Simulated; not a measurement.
The numbers below are computed, except where a source is named.
Species: Es3+. Configuration: [Hg] 5f11 6p5 (not the ground configuration). Code: a radial shooting solver on a logarithmic mesh with Libxc functionals. Model: scalar-relativistic Kohn-Sham, PBE, spin-polarised, spherical densities, finite nucleus; open shells are filled with parallel spins first (spin-orbit coupling, left out, can overturn this in heavy ions); Fermi nuclear charge, rms radius 5.85 fm (estimated from 0.836 A^(1/3) + 0.57 fm).

Unscreened Slater integrals over Kohn-Sham orbitals (eV). They are taken over the spin-up orbitals.

| integral | value |
|---|---|
| F0(5f,5f) | 22.383 |
| F2(5f,5f) | 11.060 |
| F4(5f,5f) | 7.2029 |
| F6(5f,5f) | 5.2818 |
| F0(5f,6p) | 17.584 |
| F2(5f,6p) | 7.7003 |
| G2(5f,6p) | 4.9849 |
| G4(5f,6p) | 3.6882 |
| F0(5f,6s) | 20.395 |
| G3(5f,6s) | 6.3325 |
| F0(6p,6p) | 15.518 |
| F2(6p,6p) | 8.5130 |
| F0(6p,6s) | 17.011 |
| G1(6p,6s) | 10.434 |
| F0(6s,6s) | 19.289 |

Derived for the open shells (J is the average intra-shell exchange parameter used in DFT+U). 5f: F4/F2 = 0.651, F6/F2 = 0.478, J = (286 F2 + 195 F4 + 250 F6)/6435 = 0.9150 eV. 6p: J = F2/5 = 1.703 eV.

The run behind this needed 0.44 s of wall time on one thread (processor not recorded).
